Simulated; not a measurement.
Cm3+, 93 electrons, occupied as [Rn] 5f7. Calculated with a radial shooting solver on a logarithmic mesh with Libxc functionals: scalar-relativistic Kohn-Sham, LDA (Slater exchange, Perdew-Wang correlation), spin-polarised, spherical densities, point nucleus; open shells are filled with parallel spins first (spin-orbit coupling, left out, can overturn this in heavy ions).

Unscreened Slater integrals over Kohn-Sham orbitals (cm^-1). They are taken over the spin-up orbitals.

F0(5f,5f): 168050
F2(5f,5f): 83468
F4(5f,5f): 54410
F6(5f,5f): 39903
F0(5f,6p): 135290
F2(5f,6p): 60574
G2(5f,6p): 40193
G4(5f,6p): 29715
F0(5f,6s): 155200
G3(5f,6s): 49474
F0(5f,5d): 196370
F2(5f,5d): 93189
F4(5f,5d): 60051
G1(5f,5d): 110780
G3(5f,5d): 68462
G5(5f,5d): 48866
F0(6p,6p): 120390
F2(6p,6p): 66007
F0(6p,6s): 131410
G1(6p,6s): 81317
F0(6p,5d): 146780
F2(6p,5d): 48910
G1(6p,5d): 14156
G3(6p,5d): 13597
F0(6s,6s): 147860
F0(6s,5d): 173870
G2(6s,5d): 30214
F0(5d,5d): 244720
F2(5d,5d): 129500
F4(5d,5d): 88312

Derived for the open shells (J is the average intra-shell exchange parameter used in DFT+U). 5f: F4/F2 = 0.652, F6/F2 = 0.478, J = (286 F2 + 195 F4 + 250 F6)/6435 = 6909 cm^-1.

Timing: the run behind this took 0.39 s of wall time on one thread (processor not recorded).
